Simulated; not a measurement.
Fr I, configuration [Rn] 7s1. All-electron calculation, scalar-relativistic Kohn-Sham, exchange-only LDA, spin-polarised, spherical densities, finite nucleus; open shells are filled with parallel spins first (spin-orbit coupling, left out, can overturn this in heavy ions); Fermi nuclear charge, rms radius 5.6951 fm. Program: a radial shooting solver on a logarithmic mesh with Libxc functionals.

Unscreened Slater integrals over Kohn-Sham orbitals (hartree). They are taken over the spin-up orbitals.

F0(7s,7s): 0.16102
F0(7s,6p): 0.20143
G1(7s,6p): 0.018805
F0(7s,6s): 0.20560
G0(7s,6s): 0.0063837
F0(7s,5d): 0.21120
G2(7s,5d): 0.0054487
F0(6p,6p): 0.39464
F2(6p,6p): 0.21224
F0(6p,6s): 0.43954
G1(6p,6s): 0.26735
F0(6p,5d): 0.48941
F2(6p,5d): 0.15365
G1(6p,5d): 0.049729
G3(6p,5d): 0.045114
F0(6s,6s): 0.51020
F0(6s,5d): 0.60419
G2(6s,5d): 0.11196
F0(5d,5d): 0.86921
F2(5d,5d): 0.45914
F4(5d,5d): 0.31036

Run time: the run behind this needed 0.32 s (wall time) on one thread (processor not recorded).
